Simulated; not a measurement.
Molecule: BH (charge 0, triplet). 
Geometry from a B3LYP-D3(BJ)/def2-TZVP optimisation:
```xyz
2

B      0.0000     0.0000    -0.1987
H      0.0000     0.0000     0.9933
```
Charge 0, spin multiplicity 3.

Wanted: vertical singlet-triplet gap (E(singlet) - E(triplet); the singlet is one closed-shell determinant, which may describe it poorly; each state is the SCF solution reached for its spin; for the singlet the Hartree-Fock reference is unstable and T1 is 0.014), in eV. Frozen core in correlated methods unless marked; unrestricted references for open shells; no spin-orbit coupling. Non-relativistic. Basis-set limits of correlation are two-point, X^-3; Hartree-Fock from the larger set.

```json
[
 {"level": "HF/aug-cc-pVQZ", "program": "unnamed code", "vertical singlet-triplet gap (eV)": "-0.36"},
 {"level": "SVWN5/def2-TZVPD", "program": "unnamed code", "vertical singlet-triplet gap (eV)": "-0.95"},
 {"level": "wB97M-V/def2-TZVPD", "program": "unnamed code", "vertical singlet-triplet gap (eV)": "-1.33"},
 {"level": "B2PLYP/def2-TZVPD", "program": "unnamed code", "vertical singlet-triplet gap (eV)": "-1.12"},
 {"level": "MP2/aug-cc-pVDZ", "program": "unnamed code", "vertical singlet-triplet gap (eV)": "-0.92"},
 {"level": "MP2/aug-cc-pVTZ", "program": "unnamed code", "vertical singlet-triplet gap (eV)": "-0.99"},
 {"level": "RI-MP2/aug-cc-pVTZ", "program": "unnamed code", "vertical singlet-triplet gap (eV)": "-0.99"},
 {"level": "RI-MP2/aug-cc-pVQZ", "program": "unnamed code", "vertical singlet-triplet gap (eV)": "-1.02"},
 {"level": "RI-MP2/CBS(aug-cc-pVTZ,aug-cc-pVQZ)", "program": "unnamed code", "vertical singlet-triplet gap (eV)": "-1.04"},
 {"level": "RI-MP2/CBS(def2-TZVPPD,def2-QZVPPD)", "program": "unnamed code", "vertical singlet-triplet gap (eV)": "-1.04"},
 {"level": "SCS-MP2/aug-cc-pVDZ", "program": "unnamed code", "vertical singlet-triplet gap (eV)": "-1.13"},
 {"level": "SCS-MP2/aug-cc-pVQZ", "program": "unnamed code", "vertical singlet-triplet gap (eV)": "-1.28"},
 {"level": "SCS-MP2/def2-QZVPPD", "program": "unnamed code", "vertical singlet-triplet gap (eV)": "-1.26"},
 {"level": "CCSD/aug-cc-pVTZ", "program": "unnamed code", "vertical singlet-triplet gap (eV)": "-1.28"},
 {"level": "CCSD/def2-TZVPPD", "program": "unnamed code", "vertical singlet-triplet gap (eV)": "-1.27"},
 {"level": "CCSD/aug-cc-pVQZ", "program": "unnamed code", "vertical singlet-triplet gap (eV)": "-1.29"},
 {"level": "CCSD/CBS(aug-cc-pVTZ,aug-cc-pVQZ)", "program": "unnamed code", "vertical singlet-triplet gap (eV)": "-1.29"},
 {"level": "CCSD(T)/aug-cc-pVQZ", "program": "unnamed code", "vertical singlet-triplet gap (eV)": "-1.30"},
 {"level": "CCSD(T)/def2-QZVPPD", "program": "unnamed code", "vertical singlet-triplet gap (eV)": "-1.30"},
 {"level": "CCSD(T)/CBS(def2-TZVPPD,def2-QZVPPD)", "program": "unnamed code", "vertical singlet-triplet gap (eV)": "-1.31"},
 {"level": "CCSD(T)/CBS(aug-cc-pVTZ,aug-cc-pVQZ)", "program": "unnamed code", "vertical singlet-triplet gap (eV)": "-1.31"}
]
```
